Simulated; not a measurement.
`NB(N)Cl` + `OC=S` → `NB(Cl)OC=S` + NH₃  (ligand exchange at a B–N bond)

Gas-phase electronic energies from the program, PBE0-D4/def2-TZVP geometries. CBS: MP2 limit from def2 TZ/QZ plus the TZ coupled-cluster correction, frozen cores. This one scheme is used for every species. Functionals use def2-TZVPP. Each species was taken in one conformer, which may not be the lowest.

| species | r2SCANh-D4 energy (Eh) |
| --- | --- |
| `NB(N)Cl` | -597.05806 |
| `OC=S` | -512.66941 |
| `NB(Cl)OC=S` | -1053.18569 |
| NH₃ | -56.54572 |

(1) Work out ΔE.

Largest T1 diagnostic among the species: 0.018.

Answers

(1) ΔE = (-1053.18569) + (-56.54572) − (-597.05806) − (-512.66941) = -0.00394 Eh = -0.11 eV. CCSD(T)/CBS gives -0.15 eV.

In def2-TZVPP, CCSD(T) changes the Hartree–Fock value by −0.05 eV (the triples alone add −0.01 eV) and MP2 changes it by −0.04 eV. Leaving LDA and LC-ωPBE aside and taking each functional with its dispersion term where it has one, the values, not all of them listed here, spread over 0.08 eV, from B97M-V to PBE-D4. The D4 term adds −0.04 eV with B3LYP and −0.03 eV with PBE0; it sums over pairs of atoms, weighted by their polarisabilities, and B3LYP, whose exchange is more repulsive, gets the larger term.

B3LYP here is the variant with VWN-RPA as its local correlation; programs differ in this.

Wall times of runs on species here (4 to 9 atoms): PBE-D4/def2-TZVPP single point (4 runs), 1.1 to 1.4 s each; PBE0-D4/def2-TZVP vibrational analysis (4 runs), 7.5 to 83 s each. They ran on 2 to 4 threads of various AMD EPYC, Arm Neoverse and Intel Xeon processors. The hosts were shared, and the program was a development build.
